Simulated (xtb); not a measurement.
xtb input (GFN2-xTB):

```bash
xtb mol.xyz --gfn 2 --sp --chrg -1 --uhf 0
```
mol.xyz:
```
2

Hg    -0.00000000    -0.00000000    -0.02218255
H      0.00000000     0.00000000     1.77460415
```

Output:

```
           -------------------------------------------------
          |                Calculation Setup                |
           -------------------------------------------------

           -------------------------------------------------
          |                 G F N 2 - x T B                 |
           -------------------------------------------------

        Reference                      10.1021/acs.jctc.8b01176
      * Hamiltonian:
        H0-scaling (s, p, d)           1.850000    2.230000    2.230000
        zeta-weighting                 0.500000
      * Dispersion:
        s8                             2.700000
        a1                             0.520000
        a2                             5.000000
        s9                             5.000000
      * Repulsion:
        kExp                           1.500000    1.000000
        rExp                           1.000000
      * Coulomb:
        alpha                          2.000000
        third order                    shell-resolved
        anisotropic                    true
        a3                             3.000000
        a5                             4.000000
        cn-shift                       1.200000
        cn-exp                         4.000000
        max-rad                        5.000000

          ...................................................
          :                      SETUP                      :
          :.................................................:
          :  # basis functions                   5          :
          :  # atomic orbitals                   5          :
          :  # shells                            3          :
          :  # electrons                         4          :
          :  max. iterations                   250          :
          :  Hamiltonian                  GFN2-xTB          :
          :  restarted?                      false          :
          :  GBSA solvation                  false          :
          :  PC potential                    false          :
          :  electronic temp.          300.0000000     K    :
          :  accuracy                    1.0000000          :
          :  -> integral cutoff          0.2500000E+02      :
          :  -> integral neglect         0.1000000E-07      :
          :  -> SCF convergence          0.1000000E-05 Eh   :
          :  -> wf. convergence          0.1000000E-03 e    :
          :  Broyden damping             0.4000000          :
          :  net charge                         -1          :
          :  unpaired electrons                  0          :
          ...................................................

 iter      E             dE          RMSdq      gap      omega  full diag
   1     -1.4631528 -0.146315E+01  0.375E+01    4.66       0.0  T
   2     -1.4743732 -0.112204E-01  0.310E+01    5.01       1.0  T
   3     -1.4852420 -0.108688E-01  0.107E+01    5.25       1.0  T
   4     -1.4868794 -0.163740E-02  0.570E+00    5.94       1.0  T
   5     -1.4871020 -0.222625E-03  0.117E+00    5.76       1.0  T
   6     -1.4871053 -0.329782E-05  0.262E-01    5.80       1.0  T
   7     -1.4871058 -0.513534E-06  0.253E-02    5.80       2.8  T
   8     -1.4871058 -0.115498E-08  0.337E-03    5.80      21.0  T
   9     -1.4871058 -0.446161E-10  0.956E-04    5.80      74.0  T
  10     -1.4871058 -0.153655E-11  0.121E-05    5.80    5865.3  T

   *** convergence criteria satisfied after 10 iterations ***

         #    Occupation            Energy/Eh            Energy/eV
      -------------------------------------------------------------
         1        2.0000           -0.1987444              -5.4081
         2        2.0000           -0.0872039              -2.3729 (HOMO)
         3                          0.1258259               3.4239 (LUMO)
         4                          0.1258259               3.4239
         5                          0.4027803              10.9602
      -------------------------------------------------------------
                  HL-Gap            0.2130298 Eh            5.7968 eV
             Fermi-level            0.0193110 Eh            0.5255 eV

 SCC (total)                   0 d,  0 h,  0 min,  0.002 sec
 SCC setup                      ...        0 min,  0.000 sec (  5.563%)
 Dispersion                     ...        0 min,  0.000 sec (  1.408%)
 classical contributions        ...        0 min,  0.000 sec (  2.883%)
 integral evaluation            ...        0 min,  0.000 sec (  8.276%)
 iterations                     ...        0 min,  0.002 sec ( 68.254%)
 molecular gradient             ...        0 min,  0.000 sec (  5.693%)
 printout                       ...        0 min,  0.000 sec (  7.231%)

         :::::::::::::::::::::::::::::::::::::::::::::::::::::
         ::                     SUMMARY                     ::
         :::::::::::::::::::::::::::::::::::::::::::::::::::::
         :: total energy              -1.486286406413 Eh    ::
         :: gradient norm              0.070178640442 Eh/a0 ::
         :: HOMO-LUMO gap              5.796836839144 eV    ::
         ::.................................................::
         :: SCC energy                -1.487105795800 Eh    ::
         :: -> isotropic ES            0.098386296377 Eh    ::
         :: -> anisotropic ES          0.007475562164 Eh    ::
         :: -> anisotropic XC         -0.034505269599 Eh    ::
         :: -> dispersion             -0.000920518449 Eh    ::
         :: repulsion energy           0.000819389388 Eh    ::
         :: add. restraining           0.000000000000 Eh    ::
         :: total charge              -1.000000000000 e     ::
         :::::::::::::::::::::::::::::::::::::::::::::::::::::

           -------------------------------------------------
          |                Property Printout                |
           -------------------------------------------------

    * Orbital Energies and Occupations

         #    Occupation            Energy/Eh            Energy/eV
      -------------------------------------------------------------
         1        2.0000           -0.1987444              -5.4081
         2        2.0000           -0.0872039              -2.3729 (HOMO)
         3                          0.1258259               3.4239 (LUMO)
         4                          0.1258259               3.4239
         5                          0.4027803              10.9602
      -------------------------------------------------------------
                  HL-Gap            0.2130298 Eh            5.7968 eV
             Fermi-level            0.0193110 Eh            0.5255 eV

     #   Z          covCN         q      C6AA      α(0)
     1  80 Hg       0.924    -0.679   417.758    38.299
     2   1 H        0.924    -0.321    26.538     8.056

 Mol. C6AA /au·bohr⁶  :        652.767782
 Mol. C8AA /au·bohr⁸  :      49518.036805
 Mol. α(0) /au        :         46.354761

Wiberg/Mayer (AO) data.
largest (>0.10) Wiberg bond orders for each atom

 ---------------------------------------------------------------------------
     #   Z sym  total        # sym  WBO       # sym  WBO       # sym  WBO
 ---------------------------------------------------------------------------
     1  80 Hg   0.897 --     2 H    0.897
     2   1 H    0.897 --     1 Hg   0.897
 ---------------------------------------------------------------------------

Topologies differ in total number of bonds
Writing topology from bond orders to xtbtopo.mol

molecular dipole:
                 x           y           z       tot (Debye)
 q only:        0.000       0.000      -1.047
   full:       -0.000      -0.000      -0.287       0.728
molecular quadrupole (traceless):
                xx          xy          yy          xz          yz          zz
Note: The following floating-point exceptions are signalling: IEEE_DENORMAL
normal termination of xtb
 q only:        1.805       0.000       1.805       0.000       0.000      -3.609
  q+dip:        1.870       0.000       1.870      -0.000      -0.000      -3.740
   full:        5.871       0.000       5.871      -0.000      -0.000     -11.741

           -------------------------------------------------
          | TOTAL ENERGY               -1.486286406413 Eh   |
          | GRADIENT NORM               0.070178640442 Eh/α |
          | HOMO-LUMO GAP               5.796836839144 eV   |
           -------------------------------------------------

------------------------------------------------------------------------
------------------------------------------------------------------------
 total:
 SCF:
```

This state (charge -1, singlet) is run at the relaxed geometry of the species with charge 0 and multiplicity 2.
